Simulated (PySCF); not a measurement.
## No⁹¹⁺: ionisation energy

No⁹¹⁺ [Ne] 3s1 (2S) → No⁹²⁺ [Ne] (1S), as a difference of total energies. Calculation: PySCF 2.14, in an uncontracted even-tempered set (16 s from 37 bohr⁻², ratio 2.5; 13 p from 48 bohr⁻², ratio 2.5; 4 d from 170 bohr⁻², ratio 2.7; 4 f from 260 bohr⁻², ratio 2.7); the spin-free X2C one-electron Hamiltonian (Gaussian nucleus). Correlated levels: outer shells: 1s2 frozen; virtual orbitals above 40 to 60 times the deepest correlated orbital energy dropped. The calculations carry no spin-orbit coupling.

```
                method  ionisation energy (eV)
                   UHF                 15863.8
    MP2 (outer shells)                 15864.7
SCS-MP2 (outer shells)                 15864.6
   CCSD (outer shells)                 15864.7
CCSD(T) (outer shells)                 15864.7
```

Breit and QED terms and the two-electron picture change are absent.

For comparison: 15800 ± 300 eV (theoretical estimate listed by NIST; NIST Atomic Spectra Database, ionization energies).
